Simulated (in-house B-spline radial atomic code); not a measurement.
# Binding energies in the dubnium ion Db⁸⁹⁺

NIST's tabulated ground configuration is [Ne] 3s2 3p4; each binding energy is the energy of the ion with one electron taken from that subshell, relaxed, less that of the parent. Level of theory: Dirac-Hartree-Fock, average of configuration, Fermi nucleus of rms radius 5.95995 fm; calculated with an all-electron radial atomic-structure program (B-spline basis). Energies include first-order Breit, QED and recoil terms.

```
subshell  X-ray name  binding energy (eV)   -ε (eV)  relaxation (eV)
      1s           K               169913  171135.1             44.5
      2s          L1              40690.4   40876.4              8.8
      3s          M1              16110.3   16156.6              1.0
      3p        M2,3              14386.2   14416.9              1.0
```

Relaxation = -ε minus the binding energy without Breit, QED and recoil terms.

(1) What does it cost to remove both a 1s and a 3p electron?

(2) What does it cost to remove two 1s electrons?

## Answers

(1) 184630 eV, which is 331.7 eV more than the two single binding energies together.

(2) 342640 eV, which is 2816 eV more than the two single binding energies together.

Cost: 12 timed runs behind this took 0.19 to 0.43 s of wall time each (median 0.21 s), on one thread (processor not recorded).
